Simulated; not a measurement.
All-electron atom: Cs2+ in [Kr] 4d10 5s2 5p5.

All-electron calculation, scalar-relativistic Kohn-Sham, BLYP, spin-polarised, spherical densities, finite nucleus; open shells are filled with parallel spins first (spin-orbit coupling, left out, can overturn this in heavy ions); Fermi nuclear charge, rms radius 4.8041 fm. Program: a radial shooting solver on a logarithmic mesh with Libxc functionals.

Energy parts (eV):
total: -211876.97
kinetic: 223229.76
electron-nucleus: -511810.52
Hartree: 81933.85
exchange-correlation: -5230.06

Orbitals (lengths in bohr, moments of r in powers of bohr):
orbital,occ.,eigenvalue (eV),<r^2>
1s up,1,-35818.95,0.0009251
1s down,1,-35818.90,0.0009251
2s up,1,-5633.021,0.01483
2s down,1,-5632.996,0.01483
2p up,3,-5055.489,0.01177
2p down,3,-5055.447,0.01177
3s up,1,-1184.215,0.1022
3s down,1,-1184.172,0.1022
3p up,3,-998.3547,0.1023
3p down,3,-998.3061,0.1023
3d up,5,-725.3528,0.08841
3d down,5,-725.3059,0.08840
4s up,1,-236.9512,0.5446
4s down,1,-236.8530,0.5445
4p up,3,-177.5035,0.6220
4p down,3,-177.4036,0.6217
4d up,5,-90.9800,0.8141
4d down,5,-90.8438,0.8118
5s up,1,-42.7896,3.261
5s down,1,-42.0787,3.261
5p up,3,-28.9102,4.466
5p down,2,-28.1924,4.509

The highest occupied level is 5p down at -28.192 eV. For comparison, the ionisation energy in NIST's Atomic Spectra Database is 33.195 eV (semi-empirical). In exact Kohn-Sham theory the highest level is minus the ionisation energy, but local and semilocal functionals leave it too shallow, through self-interaction and a potential that decays too fast; potentials with the right tail come closer.

Timing: the calculation behind this took 0.29 s on one thread (processor not recorded).
